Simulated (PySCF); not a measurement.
Level of theory: PBE-D3(BJ)/def2-TZVP // B3LYP-D3(BJ)/def2-TZVP (PySCF).

```python
import json, numpy as np
from pyscf import gto, dft
from fastk import lowrank_exchange
atoms = """
N      2.125359     0.846681     0.180677
C      1.155524     0.228931     0.167831
C     -0.079052    -0.537094     0.176699
S     -1.546919     0.450361    -0.304788
H     -0.015919    -1.342363    -0.555311
H     -0.227731    -0.987010     1.157389
H     -1.453537     1.340113     0.697028
"""
def scf(charge, spin, dm0=None):
    mol = gto.M(atom=atoms, basis='def2-tzvp', ecp={}, charge=charge, spin=spin, verbose=4, max_memory=5040)
    mf = dft.KS(mol, xc='pbe').density_fit(auxbasis="def2-universal-jkfit")
    mf.disp = 'd3bj'
    mf.grids.level = 3
    mf.conv_tol = 1e-8
    mf.max_cycle = 60
    mf.kernel(dm0)
    if not mf.converged:
        mf = mf.newton().run(mf.mo_coeff, mf.mo_occ).undo_soscf()
    return mf
mf = scf(0, 0)
lowrank_exchange(mf)  # same exchange matrices as the stock routine, built faster for response steps
e, occ = np.ravel(mf.mo_energy), np.ravel(mf.mo_occ)
ev = 27.211386245988
occupied, empty = np.sort(e[occ > 0]) * ev, np.sort(e[occ == 0]) * ev
print("highest occupied levels (eV):", np.round(occupied[-6:], 3))
print("lowest empty levels (eV):", np.round(empty[:6], 3))
res = dict(converged=bool(mf.converged), energy=mf.e_tot, dispersion=float(mf.get_dispersion()) if mf.do_disp() else 0.0, nlc=bool(mf.do_nlc()), nao=mf.mol.nao, cycles=mf.cycles,
           occupied=occupied[-8:].tolist(), empty=empty[:8].tolist(), dipole=mf.dip_moment().tolist(), s2=float(mf.spin_square()[0]),
           mulliken=mf.mulliken_pop(verbose=3)[1].tolist(), meta_lowdin=mf.mulliken_meta(verbose=3)[1].tolist())
mf.grids = dft.gen_grid.Grids(mf.mol).set(level=1).build()  # coarser grid for the response steps
for singlet, n in ((True, 6), (False, 3)):
    td = mf.TDA(); td.singlet = singlet; td.nstates = n; td.conv_tol = 1e-4; td.kernel(); td.analyze(verbose=3)
    res["singlets" if singlet else "triplets"] = dict(e=(td.e * ev).tolist(), converged=np.ravel(td.converged).tolist(), f=td.oscillator_strength().tolist() if singlet else None)
dm = mf.make_rdm1()
res["vertical"] = []
for charge, spin in [(1, 1)]:
    ion = scf(charge, spin, np.array([dm / 2, dm / 2]) if dm.ndim == 2 else dm.sum(0))
    res["vertical"].append(dict(charge=charge, spin=spin, energy=ion.e_tot, converged=bool(ion.converged), s2=float(ion.spin_square()[0]), homo=float(np.ravel(ion.mo_energy)[np.ravel(ion.mo_occ) > 0].max() * ev)))
json.dump(res, open("result.json", "w"))
```

Output (fastk is a local helper that only speeds up exchange builds; the second block of atomic charges is the meta-Löwdin one):

```
nuclear repulsion = 131.729695607222
number of shells = 58
number of NR pGTOs = 225
number of NR cGTOs = 148
basis = def2-tzvp
ecp = {}

******** <class 'pyscf.df.df_jk.DFRKS'> ********
method = DFRKS
initial guess = minao
damping factor = 0
level_shift factor = 0
DIIS = <class 'pyscf.scf.diis.CDIIS'>
diis_start_cycle = 1
diis_space = 8
diis_damp = 0
SCF conv_tol = 1e-08
SCF conv_tol_grad = None
SCF max_cycles = 60
direct_scf = False
XC library pyscf.dft.libxc version 7.1.2
    S. Lehtola, C. Steigemann, M. J. T. Oliveira, and M. A. L. Marques,  SoftwareX 7, 1–5 (2018)
XC functionals = pbe
    J. P. Perdew, K. Burke, and M. Ernzerhof,  Phys. Rev. Lett. 77, 3865 (1996)
    J. P. Perdew, K. Burke, and M. Ernzerhof,  Phys. Rev. Lett. 78, 1396 (1997)
    J. P. Perdew, K. Burke, and M. Ernzerhof,  Phys. Rev. Lett. 77, 3865 (1996)
    J. P. Perdew, K. Burke, and M. Ernzerhof,  Phys. Rev. Lett. 78, 1396 (1997)
radial grids:
    Treutler-Ahlrichs [JCP 102, 346 (1995); DOI:10.1063/1.469408] (M4) radial grids

becke partition: Becke, JCP 88, 2547 (1988); DOI:10.1063/1.454033
grids dens level: 3
symmetrized grids: False
small_rho_cutoff = 0
Initial guess from minao.
tot grids = 90448
Calc dispersion correction with DFTD3.
Parameters: xc=pbe, version=d3bj, atm=False
init E= -530.971113477387
  HOMO = -0.270341043056742  LUMO = -0.087255017065721  gap/eV = 4.98202
cycle= 1 E= -530.620883934573  delta_E= 0.35  |g|= 0.436  |ddm|=  2.2
  HOMO = -0.200109772391952  LUMO = -0.0409534914393649  gap/eV = 4.33086
cycle= 2 E= -530.350006997294  delta_E= 0.271  |g|= 1.15  |ddm|=  2.3
  HOMO = -0.216738663869936  LUMO = -0.0421571246642044  gap/eV = 4.75061
cycle= 3 E= -530.656023078348  delta_E= -0.306  |g|= 0.218  |ddm|= 1.78
  HOMO = -0.237543701119172  LUMO = -0.0620218926968006  gap/eV = 4.77619
cycle= 4 E= -530.667031479349  delta_E= -0.011  |g|= 0.0477  |ddm|= 0.182
  HOMO = -0.237088341396355  LUMO = -0.059112312198336  gap/eV = 4.84297
cycle= 5 E= -530.667477370234  delta_E= -0.000446  |g|= 0.0221  |ddm|= 0.0572
  HOMO = -0.235601378697528  LUMO = -0.0585524374520093  gap/eV = 4.81775
cycle= 6 E= -530.667609464348  delta_E= -0.000132  |g|= 0.00411  |ddm|= 0.0242
  HOMO = -0.235873308519579  LUMO = -0.0586109106167185  gap/eV = 4.82356
cycle= 7 E= -530.667612425668  delta_E= -2.96e-06  |g|= 0.00145  |ddm|= 0.00388
  HOMO = -0.235757602268528  LUMO = -0.0585814539878687  gap/eV = 4.82121
cycle= 8 E= -530.667612992927  delta_E= -5.67e-07  |g|= 0.000299  |ddm|= 0.00149
  HOMO = -0.235772887265895  LUMO = -0.0585832144166929  gap/eV = 4.82158
cycle= 9 E= -530.667613015804  delta_E= -2.29e-08  |g|= 0.000104  |ddm|= 0.000541
  HOMO = -0.235769766826156  LUMO = -0.0585830583527744  gap/eV = 4.82150
cycle= 10 E= -530.667613018701  delta_E= -2.9e-09  |g|= 2.03e-05  |ddm|= 0.000164
  HOMO = -0.23577400740735  LUMO = -0.0585843659176501  gap/eV = 4.82158
Extra cycle  E= -530.66761301861  delta_E= 9.06e-11  |g|= 2.69e-05  |ddm|= 5.58e-05
converged SCF energy = -530.66761301861
highest occupied levels (eV): [-11.081  -9.497  -8.721  -8.402  -8.228  -6.416]
lowest empty levels (eV): [-1.594 -0.911 -0.466  0.406  1.351  1.763]
Calc dispersion correction with DFTD3.
Parameters: xc=pbe, version=d3bj, atm=False
Dipole moment(X, Y, Z, Debye): -2.38008, -1.91934,  0.78922
 ** Mulliken atomic charges  **
charge of    0N =      0.06487
charge of    1C =     -0.28284
charge of    2C =     -0.10370
charge of    3S =     -0.16880
charge of    4H =      0.16177
charge of    5H =      0.16972
charge of    6H =      0.15898
 ** Mulliken atomic charges  **
charge of    0N =     -0.20541
charge of    1C =      0.09602
charge of    2C =     -0.29014
charge of    3S =     -0.04851
charge of    4H =      0.17404
charge of    5H =      0.16529
charge of    6H =      0.10872
tot grids = 29216

******** <class 'pyscf.tdscf.rks.TDA'> for <class 'pyscf.df.df_jk.DFRKS'> ********
nstates = 6 singlet
deg_eia_thresh = 1.000e-03
wfnsym = None
conv_tol = 0.0001
eigh lindep = 1e-12
eigh level_shift = 0
eigh max_cycle = 100

Excitation energies (eV)
[5.06337631 5.66467785 6.00574856 6.85615    7.03261217 7.12086646]

** Singlet excitation energies and oscillator strengths **
Excited State   1:      5.06338 eV    244.86 nm  f=0.0040
Excited State   2:      5.66468 eV    218.87 nm  f=0.0138
Excited State   3:      6.00575 eV    206.44 nm  f=0.0033
Excited State   4:      6.85615 eV    180.84 nm  f=0.0043
Excited State   5:      7.03261 eV    176.30 nm  f=0.0049
Excited State   6:      7.12087 eV    174.11 nm  f=0.0346

******** <class 'pyscf.tdscf.rks.TDA'> for <class 'pyscf.df.df_jk.DFRKS'> ********
nstates = 3 triplet
deg_eia_thresh = 1.000e-03
wfnsym = None
conv_tol = 0.0001
eigh lindep = 1e-12
eigh level_shift = 0
eigh max_cycle = 100

Excitation energies (eV)
[4.47966633 5.26856182 5.85475625]

** Triplet excitation energies and oscillator strengths **
Excited State   1:      4.47967 eV    276.77 nm  f=0.0000
Excited State   2:      5.26856 eV    235.33 nm  f=0.0000
Excited State   3:      5.85476 eV    211.77 nm  f=0.0000

nuclear repulsion = 131.729695607222
number of shells = 58
number of NR pGTOs = 225
number of NR cGTOs = 148
basis = def2-tzvp
ecp = {}

******** <class 'pyscf.df.df_jk.DFUKS'> ********
method = DFUKS
initial guess = minao
damping factor = 0
level_shift factor = 0
DIIS = <class 'pyscf.scf.diis.CDIIS'>
diis_start_cycle = 1
diis_space = 8
diis_damp = 0
SCF conv_tol = 1e-08
SCF conv_tol_grad = None
SCF max_cycles = 60
direct_scf = False
number electrons alpha = 19  beta = 18
XC library pyscf.dft.libxc version 7.1.2
    S. Lehtola, C. Steigemann, M. J. T. Oliveira, and M. A. L. Marques,  SoftwareX 7, 1–5 (2018)
XC functionals = pbe
    J. P. Perdew, K. Burke, and M. Ernzerhof,  Phys. Rev. Lett. 77, 3865 (1996)
    J. P. Perdew, K. Burke, and M. Ernzerhof,  Phys. Rev. Lett. 78, 1396 (1997)
    J. P. Perdew, K. Burke, and M. Ernzerhof,  Phys. Rev. Lett. 77, 3865 (1996)
    J. P. Perdew, K. Burke, and M. Ernzerhof,  Phys. Rev. Lett. 78, 1396 (1997)
radial grids:
    Treutler-Ahlrichs [JCP 102, 346 (1995); DOI:10.1063/1.469408] (M4) radial grids

becke partition: Becke, JCP 88, 2547 (1988); DOI:10.1063/1.454033
grids dens level: 3
symmetrized grids: False
small_rho_cutoff = 0
tot grids = 90448
Calc dispersion correction with DFTD3.
Parameters: xc=pbe, version=d3bj, atm=False
init E= -530.66761301861
  alpha nocc = 19  HOMO = -0.235767849573026  LUMO = -0.0585825456085438
  beta  nocc = 18  HOMO = -0.302380175528954  LUMO = -0.23576784957303

WARN: HOMO -0.235767849573026 >= LUMO -0.23576784957303

cycle= 1 E= -530.245579561461  delta_E= 0.422  |g|= 0.264  |ddm|= 0.576
  alpha nocc = 19  HOMO = -0.472901928092776  LUMO = -0.375868452563694
  beta  nocc = 18  HOMO = -0.487389265373609  LUMO = -0.472004761166265

WARN: HOMO -0.472901928092776 >= LUMO -0.472004761166265

cycle= 2 E= -529.613673012533  delta_E= 0.632  |g|= 0.972  |ddm|= 1.19
  alpha nocc = 19  HOMO = -0.553473626810568  LUMO = -0.322241145676994
  beta  nocc = 18  HOMO = -0.551982596485389  LUMO = -0.522741784324157
  HOMO = -0.551982596485  LUMO = -0.522741784324  gap/eV = 0.79568
cycle= 3 E= -530.241951479609  delta_E= -0.628  |g|= 0.365  |ddm|= 1.05
  alpha nocc = 19  HOMO = -0.532763803083696  LUMO = -0.305674522187871
  beta  nocc = 18  HOMO = -0.528693797058202  LUMO = -0.49707833216073
  HOMO = -0.528693797058  LUMO = -0.497078332161  gap/eV = 0.86030
cycle= 4 E= -530.296537072475  delta_E= -0.0546  |g|= 0.0818  |ddm|= 0.225
  alpha nocc = 19  HOMO = -0.508057460083711  LUMO = -0.298900786876658
  beta  nocc = 18  HOMO = -0.505780439436779  LUMO = -0.491446839652217
  HOMO = -0.505780439437  LUMO = -0.491446839652  gap/eV = 0.39004
cycle= 5 E= -530.296704416109  delta_E= -0.000167  |g|= 0.0778  |ddm|= 0.197
  alpha nocc = 19  HOMO = -0.517727810930134  LUMO = -0.298718884783003
  beta  nocc = 18  HOMO = -0.515051459914231  LUMO = -0.489782006654418
  HOMO = -0.515051459914  LUMO = -0.489782006654  gap/eV = 0.68762
cycle= 6 E= -530.300777214313  delta_E= -0.00407  |g|= 0.0273  |ddm|= 0.132
  alpha nocc = 19  HOMO = -0.514819017864065  LUMO = -0.29943188003535
  beta  nocc = 18  HOMO = -0.512797001188444  LUMO = -0.489872136931294
  HOMO = -0.512797001188  LUMO = -0.489872136931  gap/eV = 0.62382
cycle= 7 E= -530.301357319221  delta_E= -0.00058  |g|= 0.00537  |ddm|= 0.0361
  alpha nocc = 19  HOMO = -0.514863115899717  LUMO = -0.299452413775537
  beta  nocc = 18  HOMO = -0.512950088190105  LUMO = -0.490083197409917
  HOMO = -0.51295008819  LUMO = -0.49008319741  gap/eV = 0.62224
cycle= 8 E= -530.301370374274  delta_E= -1.31e-05  |g|= 0.00257  |ddm|= 0.00615
  alpha nocc = 19  HOMO = -0.514832907427665  LUMO = -0.299672111417259
  beta  nocc = 18  HOMO = -0.512937681271172  LUMO = -0.490206373504565
  HOMO = -0.512937681271  LUMO = -0.490206373505  gap/eV = 0.61855
cycle= 9 E= -530.301373102681  delta_E= -2.73e-06  |g|= 0.0013  |ddm|= 0.00357
  alpha nocc = 19  HOMO = -0.514941175316603  LUMO = -0.29963341057767
  beta  nocc = 18  HOMO = -0.513047760417158  LUMO = -0.490207890198626
  HOMO = -0.513047760417  LUMO = -0.490207890199  gap/eV = 0.62150
cycle= 10 E= -530.301374009402  delta_E= -9.07e-07  |g|= 0.000544  |ddm|= 0.00106
  alpha nocc = 19  HOMO = -0.514975080942627  LUMO = -0.299594811908612
  beta  nocc = 18  HOMO = -0.513076302622549  LUMO = -0.490172578207203
  HOMO = -0.513076302623  LUMO = -0.490172578207  gap/eV = 0.62324
cycle= 11 E= -530.301374242217  delta_E= -2.33e-07  |g|= 0.000144  |ddm|= 0.000743
  alpha nocc = 19  HOMO = -0.514988545304956  LUMO = -0.299592927910222
  beta  nocc = 18  HOMO = -0.513089933269853  LUMO = -0.490177487440116
  HOMO = -0.51308993327  LUMO = -0.49017748744  gap/eV = 0.62348
cycle= 12 E= -530.301374255128  delta_E= -1.29e-08  |g|= 3.97e-05  |ddm|= 0.000179
  alpha nocc = 19  HOMO = -0.514995008857512  LUMO = -0.299599404930923
  beta  nocc = 18  HOMO = -0.513097689515406  LUMO = -0.490184767233125
  HOMO = -0.513097689515  LUMO = -0.490184767233  gap/eV = 0.62349
cycle= 13 E= -530.301374255605  delta_E= -4.77e-10  |g|= 3.03e-05  |ddm|= 6.35e-05
  alpha nocc = 19  HOMO = -0.515002722322059  LUMO = -0.299589557870444
  beta  nocc = 18  HOMO = -0.513105189943105  LUMO = -0.490173306225089
  HOMO = -0.513105189943  LUMO = -0.490173306225  gap/eV = 0.62401
Extra cycle  E= -530.301374239664  delta_E= 1.59e-08  |g|= 0.00015  |ddm|= 0.00023
converged SCF energy = -530.301374239664  <S^2> = 0.75375925  2S+1 = 2.0037557
```

Cost: roughly 90 core-seconds.
